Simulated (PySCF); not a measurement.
benzoquinone (C6H4O2), singlet, geometry from GFN2-xTB, with bond 6-5 at 1.3 times its length.

Here is a job for PySCF.
```python
from pyscf import gto, scf

mol = gto.Mole()
mol.atom = '''
    O     2.617185    0.519148   -0.010824
    C     1.426228    0.282908   -0.005899
    C     0.411737    1.354708    0.041550
    C    -0.897307    1.095045    0.046964
    C    -1.426228   -0.282908    0.005899
    O    -2.974472   -0.590020    0.012302
    C    -0.411737   -1.354708   -0.041550
    C     0.897307   -1.095045   -0.046964
    H     0.796049    2.364949    0.071695
    H    -1.637875    1.882153    0.081761
    H    -0.796049   -2.364949   -0.071695
    H     1.637875   -1.882153   -0.081761
'''
mol.basis = '6-311g**'
mol.charge = 0
mol.spin = 0
mol.verbose = 4
mol.build()

mf = scf.RHF(mol)
mf = mf.density_fit(auxbasis='def2-universal-jkfit')
mf.kernel()
```

What does this run give for the number of basis functions, dipole moment, Mulliken (on the basis functions themselves) charges in atom order, total energy?


* **number of basis functions**: 168
* **dipole moment**: 2.64 D
* **Mulliken (on the basis functions themselves) charges in atom order**: O1 -0.37, C2 0.33, C3 -0.09, C4 -0.08, C5 0.29, O6 -0.54, C7 -0.08, C8 -0.09, H9 0.16, H10 0.16, H11 0.16, H12 0.16
* **total energy**: -379.190315 Ha
